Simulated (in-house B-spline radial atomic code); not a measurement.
RPA and G0W0 for Be3+, 1s1, highest spin, as one setting changes: the share of exact exchange in the PBE hybrid start. A dash marks a level of low quasi-particle weight. Computed with an all-electron radial atomic-structure program (B-spline basis): all electrons, non-relativistic, point nucleus, each spin shell either full or empty, empty states to l = 9 with an (l + 1/2)⁻⁴ tail; G0W0 by contour deformation at full frequency.

Relativity, left out, deepens the 1s level by about Z⁴α²/8 hartree.

With one electron the exact correlation energy is zero, so what RPA and GW give is self-correlation.

```json
{"share of exact exchange in the PBE hybrid start": "0", "mean-field level (eV)": "-192.52", "G0W0 level (eV)": "1s up -217.24", "RPA correlation (Eh)": "-0.022675"}
{"share of exact exchange in the PBE hybrid start": "0.1", "mean-field level (eV)": "-195.05", "G0W0 level (eV)": "1s up -217.29", "RPA correlation (Eh)": "-0.022403"}
{"share of exact exchange in the PBE hybrid start": "0.2", "mean-field level (eV)": "-197.59", "G0W0 level (eV)": "1s up -217.34", "RPA correlation (Eh)": "-0.02214"}
{"share of exact exchange in the PBE hybrid start": "0.3", "mean-field level (eV)": "?", "G0W0 level (eV)": "?", "RPA correlation (Eh)": "?"}
{"share of exact exchange in the PBE hybrid start": "0.4", "mean-field level (eV)": "?", "G0W0 level (eV)": "?", "RPA correlation (Eh)": "?"}
{"share of exact exchange in the PBE hybrid start": "0.5", "mean-field level (eV)": "-205.21", "G0W0 level (eV)": "1s up -217.45", "RPA correlation (Eh)": "-0.021393"}
{"share of exact exchange in the PBE hybrid start": "0.6", "mean-field level (eV)": "-207.76", "G0W0 level (eV)": "1s up -217.49", "RPA correlation (Eh)": "-0.021158"}
{"share of exact exchange in the PBE hybrid start": "0.7", "mean-field level (eV)": "-210.30", "G0W0 level (eV)": "1s up -217.52", "RPA correlation (Eh)": "-0.020929"}
{"share of exact exchange in the PBE hybrid start": "0.8", "mean-field level (eV)": "-212.86", "G0W0 level (eV)": "1s up -217.54", "RPA correlation (Eh)": "-0.020705"}
{"share of exact exchange in the PBE hybrid start": "0.9", "mean-field level (eV)": "-215.41", "G0W0 level (eV)": "1s up -217.57", "RPA correlation (Eh)": "-0.020488"}
{"share of exact exchange in the PBE hybrid start": "1", "mean-field level (eV)": "-217.97", "G0W0 level (eV)": "1s up -217.59", "RPA correlation (Eh)": "-0.020276"}
```

(1) What belongs in the row for 0.4?

(2) What belongs in the row for 0.3?

(3) At what share of exact exchange does G0W0 leave the highest level unchanged?

Results:

(1) mean-field level (eV): -202.67; G0W0 level (eV): 1s up -217.42; RPA correlation (Eh): -0.021635.

(2) mean-field level (eV): -200.13; G0W0 level (eV): 1s up -217.38; RPA correlation (Eh): -0.021884.

(3) Near 0.99, where the shift changes sign (-2.157 eV at 0.9, +0.378 eV at 1).

Time and hardware: 11 timed runs behind this took 0.2 s of wall time each, on one thread (processor not recorded).
